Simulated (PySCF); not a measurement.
**`[O+]#[C-]->[In]([F])([F])[F]`, CF3InO: shieldings with and without spin–orbit coupling**

Bonds: In1-C2 2.543 Å, In1-F4 1.944 Å, In1-F5 1.945 Å, In1-F6 1.945 Å, C2-O3 1.120 Å.

Method: GIAO shieldings at PBE0/pcJ-1 (dyall-v2z on In), gas phase, finite nuclei, structure from PBE0-D3(BJ)/def2-SVP; PySCF 2.14 with density-fitted X2C routines.

Equivalent atoms are averaged.

Isotropic shieldings, non-relativistic:
```
   atoms  σ (ppm)
     In1     3494
F4/F5/F6    398.8
      O3    -73.7
      C2      3.6
```

Task: Give the shieldings of the two-component calculation and the changes.

Result: 
| atoms | place against the nearest atom past Zn | scalar change | spin change | σ, full (ppm) |
| --- | --- | --- | --- | --- |
| In1 | itself | +29 | +849 | 4373 |
| F4/F5/F6 | bonded | -22.8 | +6.5 | 382.4 |
| O3 | 2 bonds away | +0.5 | +3.2 | -69.9 |
| C2 | bonded | -0.2 | -0.5 | 2.9 |

Scalar change: spin-free X2C less non-relativistic. Spin change: spin–orbit X2C less spin-free X2C; at a heavy nucleus it also holds the spin-dependent field terms, which shield all compounds of the element alike (a few ppm at F already). At C2 (bonded): deshielded by 0.5 ppm, so its chemical shift rises against a spin-free estimate.

Task: How much does spin–orbit coupling lower the total energy, and what happens to the HOMO–LUMO gap?

Result: With screened-nuclear spin–orbit coupling the energy falls by 19.9 eV, nearly all of it in the cores of the heavy atoms; the gap goes from 7.84 to 7.83 eV.

Timing: 3 timed runs behind this (PBE0/pcJ-1 In:dyall-v2z NMR shielding; inputs of 6 atoms) took 45 s to 2.3 min of wall time each, on one thread of Intel Xeon Platinum 8259CL. The hosts were shared with other jobs, which can slow a run.
